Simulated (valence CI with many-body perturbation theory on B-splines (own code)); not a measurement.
**Which ion has this spectrum?**

A relativistic CI+MBPT calculation for an atom or ion with 7 electrons gives these levels (eV):

```csv
J,Parity,E,g
3/2,odd,0,1.27
3/2,odd,5714,1.41
5/2,odd,5733,1.13
1/2,odd,5823,0.56
5/2,even,6279,1.40
1/2,even,6443,1.92
3/2,even,6445,1.14
3/2,odd,11565,1.26
3/2,even,12046,1.57
5/2,even,12088,1.25
1/2,even,12206,1.30
3/2,even,12207,0.96
3/2,odd,12830,1.27
1/2,even,15443,1.96
```

The energies are calculated, and their last digits are not significant.

Q: Which is it?
A. No95+
B. Bk90+
C. Md94+
D. Es92+

A: D. Es92+, ground level (2s^2 2p1/2^2 2p3/2) J=3/2.

Timing: a run of the calculation behind this took 73 s of wall time on one thread of AMD EPYC 9B45 (Zen 5). The host was shared with other jobs.
